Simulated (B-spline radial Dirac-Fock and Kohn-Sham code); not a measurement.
## How the binding energies of Th⁸²⁺ add up

System: thorium as Th⁸²⁺ in the configuration 1s2 2s2 2p4; nuclear rms radius 5.7848 fm (A = 232).

Calculated with an atomic code on a B-spline grid, using Dirac-Fock energy differences between relaxed states, corrected for Breit and QED terms. No correlation. Energies are counted from the vacuum level.

All terms are in eV, carry their sign (relaxation lowers the binding energy) and add up to the binding energy; ⟨r⟩ is the mean radius of the orbital in the initial state.

```
subshell  −ε (Koopmans)  relaxation    Breit      QED  binding energy  ⟨r⟩ (bohr)
      1s       119896.1      -20.66  -395.39  -239.05        119241.0       0.014
      2s        29127.2       -2.21   -47.00   -41.31         29036.7       0.057
      2p        26194.8       -2.63   -50.26    -5.47         26136.4       0.056
```

For the deepest level, K (1s), the Breit terms make up -0.332 % of the binding energy, QED -0.200 % and orbital relaxation -0.017 %.

Going to the tabulated ground configuration of the next ion removes an electron from L2,3 (2p), computed at 26136.4 eV. NIST lists 24940 ± 170 eV as the ionisation energy of this species (theoretical), -1196.45 eV from the computed value. Where a p, d or f shell is open in either ion the computed value averages over both j values and all terms, while the table refers to the lowest levels; that difference holds spin-orbit splitting (largest in heavy or highly charged ions), term energies where several electrons share open shells, and correlation, and it can reach 10 % or more.
